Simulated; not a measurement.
Results of a calculation; reference values are marked as such.
Isoelectronic series with 16 electrons, all held in the configuration [Ne] 3s2 3p4, which need not be the ground one along the series. Code: a radial shooting solver on a logarithmic mesh with Libxc functionals. Model: scalar-relativistic Kohn-Sham, PBEsol, spin-polarised, spherical densities, point nucleus; open shells are filled with parallel spins first (spin-orbit coupling, left out, can overturn this in heavy ions). Total energies (hartree) and mean radii <r> (bohr):

ion	E (hartree)	3p down	3p up
Md85+	-25672.8904	0.1248	0.1247
Lr87+	-26934.1462	0.1217	0.1217
Db89+	-28245.7741	0.1188	0.1187
Bh91+	-29611.1560	0.1159	0.1159
Mt93+	-31034.2157	0.1132	0.1132
Rg95+	-32519.5538	0.1106	0.1105
Mc99+	-35700.0160	0.1056	0.1056
Ts101+	-37409.7513	0.1032	0.1032

Run times: 8 timed runs behind this took 0.31 to 0.36 s of wall time each (median 0.33 s), on one thread (processor not recorded).
